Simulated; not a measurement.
Lu III, configuration [Xe] 4f14 6s(up 0.75, down 0.25) (fractional occupations, a model configuration).

Method: non-relativistic Kohn-Sham, LDA (Slater exchange, Perdew-Wang correlation), spin-polarised, spherical densities, point nucleus; relativity is left out, which matters for an element this heavy; computed with a radial shooting solver on a logarithmic mesh with Libxc functionals.

Energy parts (Ry):
part                       energy
total                 -27694.9207
kinetic                27684.4113
electron-nucleus      -65883.5010
Hartree                11061.0433
exchange-correlation    -556.8742

Orbitals (lengths in bohr, moments of r in powers of bohr; r(max) is where P^2 peaks; r(90%) holds 90 % of the orbital's charge):
| orbital | occ. | eigenvalue (Ry) | <r> | r(max) | r(90%) |
|---|---|---|---|---|---|
| 1s up | 1 | -4295.058 | 0.02136 | 0.01417 | 0.0380 |
| 1s down | 1 | -4295.057 | 0.02136 | 0.01417 | 0.0380 |
| 2s up | 1 | -700.0699 | 0.09040 | 0.07730 | 0.139 |
| 2s down | 1 | -700.0695 | 0.09040 | 0.07730 | 0.139 |
| 2p up | 3 | -669.9510 | 0.07650 | 0.06002 | 0.124 |
| 2p down | 3 | -669.9507 | 0.07650 | 0.06002 | 0.124 |
| 3s up | 1 | -158.2067 | 0.2307 | 0.2132 | 0.336 |
| 3s down | 1 | -158.2065 | 0.2307 | 0.2132 | 0.336 |
| 3p up | 3 | -144.3597 | 0.2205 | 0.2011 | 0.329 |
| 3p down | 3 | -144.3595 | 0.2205 | 0.2011 | 0.329 |
| 3d up | 5 | -118.4694 | 0.1939 | 0.1589 | 0.300 |
| 3d down | 5 | -118.4692 | 0.1939 | 0.1589 | 0.300 |
| 4s up | 1 | -31.45120 | 0.5179 | 0.4819 | 0.744 |
| 4s down | 1 | -31.45068 | 0.5179 | 0.4819 | 0.744 |
| 4p up | 3 | -25.78657 | 0.5271 | 0.4839 | 0.767 |
| 4p down | 3 | -25.78601 | 0.5271 | 0.4839 | 0.767 |
| 4d up | 5 | -15.51221 | 0.5503 | 0.4831 | 0.827 |
| 4d down | 5 | -15.51154 | 0.5503 | 0.4831 | 0.827 |
| 5s up | 1 | -5.01998 | 1.273 | 1.134 | 1.84 |
| 5s down | 1 | -5.01666 | 1.272 | 1.134 | 1.84 |
| 5p up | 3 | -3.48388 | 1.428 | 1.236 | 2.09 |
| 5p down | 3 | -3.47877 | 1.425 | 1.236 | 2.09 |
| 4f up | 7 | -2.42053 | 0.6899 | 0.4600 | 1.17 |
| 4f down | 7 | -2.41927 | 0.6894 | 0.4599 | 1.17 |
| 6s up | 0.75 | -1.24236 | 3.237 | 2.936 | 4.62 |
| 6s down | 0.25 | -1.20917 | 3.247 | 2.929 | 4.65 |

The highest occupied level is 6s down at -16.452 eV. Summed over all electrons, <r^2> = 44.82 bohr^2, which gives a Langevin (diamagnetic) susceptibility term of -35.5 x 10^-6 cm^3/mol. Spin moment in Bohr magnetons: 0.5. The density falls to 0.001 e/bohr^3 at r = 4.17 bohr. The spin density at the nucleus is 7.071 e/bohr^3 (1s 0.018, 2s 0.004, 3s 0.003, 4s -0.008, 5s -0.095, 6s 7.149). Virial ratio -V/T = 2.00038. The electron density at the nucleus is 2.554e+05 e/bohr^3.

The calculation behind this needed 0.57 s of wall time on one thread (processor not recorded).
